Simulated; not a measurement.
Reactions of BH₇O₂Si₂ (`BO[SiH](O)[SiH3]`).

Gas-phase electronic energies from the program, PBE0-D4/def2-TZVP geometries. CCSD(T)/CBS is the MP2 limit (def2-TZVPP, def2-QZVPP) plus CCSD(T) − MP2 in def2-TZVPP, frozen cores. This one scheme is used for every species, atoms too. Open shells (•) are unrestricted, without spin–orbit coupling. Spin–orbit coupling would lower the free atoms: a little for B, O, Si. Bonds to Se are less sure, by a few kJ/mol each and by 10 to 20 or more in all where they break to atoms, as the def2 sets lack core-valence functions. Scalar relativity is left out up to krypton. One conformer a species, not always the lowest.

Order these by ΔE at CCSD(T)/CBS, lowest first. (An estimate is asked.)
A. `BO[SiH](O)[SiH3]` → `B[O]`• + `O[SiH][SiH3]`•
B. `BO[SiH](O)[SiH3]` + H₂Se → `O[SiH]([SiH3])[SeH]` + `BO`
C. `BO[SiH](O)[SiH3]` → B• + 7 H• + 2 O• + 2 Si•
D. `BO[SiH](O)[SiH3]` + HCl → `O[SiH]([SiH3])Cl` + `BO`
E. `BO[SiH](O)[SiH3]` + `FCS` → `O[SiH]([SiH3])S` + `BOCF`

D (-1.8 kcal/mol), B (+6.5 kcal/mol), E (+10.6 kcal/mol), A (+116.2 kcal/mol), C (+1019.4 kcal/mol).

Largest T1 diagnostic: 0.040, for `B[O]`•, so its coupled-cluster energy is less sure.

Wall times of runs on species here (2 to 12 atoms): PBE0-D4/def2-TZVPP single point (11 runs), 0.2 to 6 s each; CCSD(T)/def2-TZVPP single point (11 runs), 0.25 s to 4.3 min each. They ran on 2 to 4 threads of various AMD EPYC and Arm Neoverse processors (where recorded). Some hosts were shared, so the times are rough. The program was a development build.
